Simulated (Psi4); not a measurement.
Intended: C₄H₁₂Sn (SMILES [CH3][Sn]([CH3])([CH3])[CH3]), singlet, at a GFN2-xTB geometry (such geometries of metal compounds can be far from the true shape) (all electrons, no relativity), M06-2X/STO-3G (Psi4).

Here is a job for Psi4.
```
memory 2 GB

molecule mol {
0 1
  C    -0.327347   -1.518834   -1.549445
  Sn   -0.000000   -0.000000    0.000000
  C    -0.053430    1.996137   -0.909602
  C    -1.575570   -0.153808    1.519446
  C     1.956347   -0.323495    0.939602
  H    -1.290480   -1.374051   -2.024837
  H    -0.304138   -2.512462   -1.117299
  H     0.442887   -1.457328   -2.309408
  H     0.106731    2.759911   -0.157550
  H    -1.014042    2.173271   -1.379105
  H     0.719324    2.089994   -1.663676
  H    -2.550192    0.003538    1.072300
  H    -1.563850   -1.134872    1.979838
  H    -1.429419    0.590178    2.293855
  H     2.000575   -1.306120    1.394658
  H     2.747599   -0.250987    0.202548
  H     2.135005    0.418930    1.708675
units bohr
}

set basis sto-3g
set reference rks
set scf_type pk

energy('m06-2x')
print_variables()
```

It wrote (shortened):

```
   => Loading Basis Set <=

    Name: STO-3G
    Role: ORBITAL
    Keyword: BASIS

         ---------------------------------------------------------
                                   SCF
               by Justin Turney, Rob Parrish, Andy Simmonett
                          and Daniel G. A. Smith
                              RKS Reference
         ---------------------------------------------------------

  ==> Geometry <==

    Molecular point group: c1
    Full point group: C1

    Geometry (in Bohr), charge = 0, multiplicity = 1:

       Center              X                  Y                   Z               Mass
    ------------   -----------------  -----------------  -----------------  -----------------
         C           -0.327347000000    -1.518834011198    -1.549445061069    12.000000000000
         SN          -0.000000000000    -0.000000011198    -0.000000061069   119.902201630000
         C           -0.053430000000     1.996136988802    -0.909602061069    12.000000000000
         C           -1.575570000000    -0.153808011198     1.519445938931    12.000000000000
         C            1.956347000000    -0.323495011198     0.939601938931    12.000000000000
         H           -1.290480000000    -1.374051011198    -2.024837061069     1.007825032230
         H           -0.304138000000    -2.512462011198    -1.117299061069     1.007825032230
         H            0.442887000000    -1.457328011198    -2.309408061069     1.007825032230
         H            0.106731000000     2.759910988802    -0.157550061069     1.007825032230
         H           -1.014042000000     2.173270988802    -1.379105061069     1.007825032230
         H            0.719324000000     2.089993988802    -1.663676061069     1.007825032230
         H           -2.550192000000     0.003537988802     1.072299938931     1.007825032230
         H           -1.563850000000    -1.134872011198     1.979837938931     1.007825032230
         H           -1.429419000000     0.590177988802     2.293854938931     1.007825032230
         H            2.000575000000    -1.306120011198     1.394657938931     1.007825032230
         H            2.747599000000    -0.250987011198     0.202547938931     1.007825032230
         H            2.135005000000     0.418929988802     1.708674938931     1.007825032230

  Running in c1 symmetry.

  Rotational constants: A =      0.27899  B =      0.27899  C =      0.27899 [cm^-1]
[...]
   @RKS iter   2: -6109.46775254526528   -1.97632e-01   7.21817e-03 DIIS/ADIIS
   @RKS iter   3: -6109.53090103556679   -6.31485e-02   1.80754e-04 DIIS/ADIIS
   @RKS iter   4: -6109.53097952161625   -7.84860e-05   2.54043e-05 DIIS
   @RKS iter   5: -6109.53098083294390   -1.31133e-06   2.58814e-06 DIIS
   @RKS iter   6: -6109.53098085241709   -1.94732e-08   4.97415e-07 DIIS
  Energy and wave function converged.

  ==> Post-Iterations <==

   Electrons on quadrature grid:
      Ntotal   =   85.9986068321 ; deviation = -1.393e-03

    Orbital Energies [Eh]
    ---------------------

    Doubly Occupied:

[...]
      43A     -0.111942

    Virtual:

[...]
      59A      2.098218

    Final Occupation by Irrep:
              A
    DOCC [    43 ]
    NA   [    43 ]
    NB   [    43 ]

  @RKS Final Energy: -6109.53098085241709

   => Energetics <=

    Nuclear Repulsion Energy =            964.0112823465942711
    One-Electron Energy =              -10307.6602244459336362
    Two-Electron Energy =                3324.4572413276059706
    DFT Exchange-Correlation Energy =     -90.3392800806839489
    Empirical Dispersion Energy =           0.0000000000000000
    VV10 Nonlocal Energy =                  0.0000000000000000
    Total Energy =                      -6109.5309808524170876

Computation Completed

Properties will be evaluated at   0.000000,   0.000000,   0.000000 [a0]

Properties computed using the SCF density matrix

 Multipole Moments:

 ------------------------------------------------------------------------------------
     Multipole            Electronic (a.u.)      Nuclear  (a.u.)        Total (a.u.)
 ------------------------------------------------------------------------------------

 L = 1.  Multiply by 2.5417464519 to convert [e a0] to [Debye]
 Dipole X            :         -0.0002970           -0.0000000           -0.0002970
 Dipole Y            :          0.0001140            0.0000010            0.0001150
 Dipole Z            :          0.0000717           -0.0000003            0.0000715
 Magnitude           :                                                    0.0003264

 ------------------------------------------------------------------------------------

  Variable Map:
  ----------------------------------------------------------------------------
[...]
  Array Variable Map:
  ----------------------------------------------------------------------------
[...]
[...]
```

Task: What went wrong, and how is it mended?

Result: Units bohr was typed over coordinates in ångström. The run ends without an error, but with the wrong result: -6109.53098 Eh against -6123.30362 Eh for the correct input (13.77 Eh). Signs: nuclear repulsion 964.01 Eh in place of 510.13 Eh. Mend: drop the line.
```diff
-units bohr
 }
```
